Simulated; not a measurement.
Rn77+, 9 electrons, occupied as [He] 2s2 2p5. Calculated with a radial shooting solver on a logarithmic mesh with Libxc functionals: non-relativistic Kohn-Sham, PBE, spin-polarised, spherical densities, point nucleus; open shells are filled with parallel spins first (spin-orbit coupling, left out, can overturn this in heavy ions); relativity is left out, which matters for an element this heavy.

Unscreened Slater integrals over Kohn-Sham orbitals (hartree). They are taken over the spin-up orbitals.

\begin{tabular}{lr}
integral & value \\ \hline
F0(2p,2p) & 14.924 \\
F2(2p,2p) & 7.1874 \\
F0(2p,2s) & 13.407 \\
G1(2p,2s) & 7.3908 \\
F0(2p,1s) & 20.056 \\
G1(2p,1s) & 4.0201 \\
F0(2s,2s) & 12.480 \\
F0(2s,1s) & 17.436 \\
G0(2s,1s) & 1.7694 \\
F0(1s,1s) & 53.380 \\
\end{tabular}

Derived for the open shells (J is the average intra-shell exchange parameter used in DFT+U). 2p: J = F2/5 = 1.437 hartree.

Cost: the run behind this needed 0.07 s of wall time on one thread (processor not recorded).
